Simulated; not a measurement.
Relaxations of different proposals for one formula. H8Si4, drawn as [SiH2]1[SiH2][SiH2][SiH2]1. Multiplicity 1 throughout.

Atoms are numbered as in this geometry, which each start damages in one way:

```xyz
12

Si     0.3964     0.1333     1.5225
Si     1.4719     0.3903    -0.4174
Si    -0.3964    -0.1333    -1.5225
Si    -1.4719    -0.3903     0.4174
H      0.9172    -1.0022     2.2976
H      0.2683     1.4009     2.2561
H      2.5256    -0.6179    -0.6035
H      1.8767     1.7852    -0.6449
H     -0.2683    -1.4009    -2.2561
H     -0.9173     1.0022    -2.2976
H     -1.8766    -1.7852     0.6449
H     -2.5256     0.6179     0.6035
```
Charge 0, spin multiplicity 1.

The numbers are results of PBE0-D3(BJ)/def2-TZVP, restricted, not measurements.

```json
[
 {"": "A", "start": "all coordinates scaled by 0.85", "first stationary point": "first-order saddle (D4h; mode on H; against the end: another conformation, Si–Si–Si–Si torsions 0° against 27°)", "final structure": "same bonds", "point group": "D2d", "ΔE (kcal/mol)": "0.0"},
 {"": "B", "start": "bond Si1-H5 stretched by 0.5 A", "first stationary point": "minimum", "final structure": "same bonds", "point group": "D2d", "ΔE (kcal/mol)": "0.0"},
 {"": "C", "start": "all coordinates scaled by 1.20", "first stationary point": "first-order saddle (D4h; mode on H; against the end: another conformation, Si–Si–Si–Si torsions 0° against 27°)", "final structure": "same bonds", "point group": "D2d", "ΔE (kcal/mol)": "0.0"},
 {"": "D", "start": "bond Si4-H11 stretched by 1.4 A", "first stationary point": "minimum", "final structure": "same bonds", "point group": "D2d", "ΔE (kcal/mol)": "0.0"},
 {"": "E", "start": "all coordinates scaled by 1.40", "first stationary point": "first-order saddle (D4h; mode on H; against the end: another conformation, Si–Si–Si–Si torsions 0° against 27°)", "final structure": "same bonds", "point group": "D2d", "ΔE (kcal/mol)": "0.0"},
 {"": "F", "start": "bond Si3-H9 stretched by 1.4 A", "first stationary point": "minimum", "final structure": "same bonds", "point group": "D2d", "ΔE (kcal/mol)": "0.0"}
]
```

A symmetric start tends to keep its symmetry and may stop on a saddle point; such points were followed down their imaginary modes. ΔE is the electronic energy of the final structure above the lowest one found. Bonds are judged by distance (1.2 times the sum of covalent radii, 1.32 for bridging hydrogen, 1.5 where pieces are held stiffly; atoms across a flat four-ring of two O, N, S or halogen bridges, and doubly bridged s-block atoms, are not joined). These are local relaxations, not a global search.
